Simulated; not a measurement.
Consider the formal exchange of groups at the Si–Al bond: `[NH2][AlH][SiH](F)[SiH3]` + `N=CCl` → `F[SiH]([SiH3])Cl` + `N=[CH][AlH][NH2]`.

Gas-phase electronic energies from the program, PBE0-D4/def2-TZVP geometries. CBS: MP2 limit from def2 TZ/QZ plus the TZ coupled-cluster correction, frozen cores. This one scheme is used for every species. Functionals use def2-TZVPP. B3LYP here is the variant with VWN-RPA as its local correlation; programs differ in this. Each species was taken in one conformer, which may not be the lowest.

```tsv
level	ΔE (kcal/mol)
B3LYP-D4	-29.9
PBE	-24.8
r2SCAN	-28.9
PBE0	-27.2
HF/def2-TZVPP	-35.5
HF/def2-QZVPP	-35.8
MP2/def2-QZVPP	-33.9
CCSD/CBS(def2)	-33.2
```

Problem. What does CCSD(T)/CBS give? (Best estimate.)

Solution. Computed: -32.3 kcal/mol. The listed levels differ from it by 2.4, 7.5, 3.4, 5.1, -3.2, -3.5, -1.6, -0.9 kcal/mol.

Largest T1 diagnostic among the species: 0.013.

From PBE to PBE0 (25 % exact exchange), in def2-TZVPP and without D4, ΔE moves by −2.5 kcal/mol. In def2-TZVPP, CCSD(T) changes the Hartree–Fock value by +4.0 kcal/mol (the triples alone add +0.8 kcal/mol) and MP2 changes it by +2.2 kcal/mol.

CCSD(T)/CBS has its own doubt, a few kJ/mol and more with outer-core shells, so smaller differences from it don't rank the levels.

Wall-clock times of runs on species here (5 to 12 atoms): PBE0-D4/def2-TZVPP single point (4 runs), 1.2 to 4.7 s each on 2 to 4 threads; PBE0-D4/def2-TZVP vibrational analysis (3 runs), 28 s to 2.4 min each on 2 threads. They ran on Arm Neoverse V1 or Arm Neoverse V2 (where recorded). Some hosts were shared with other jobs. The program was a development build.
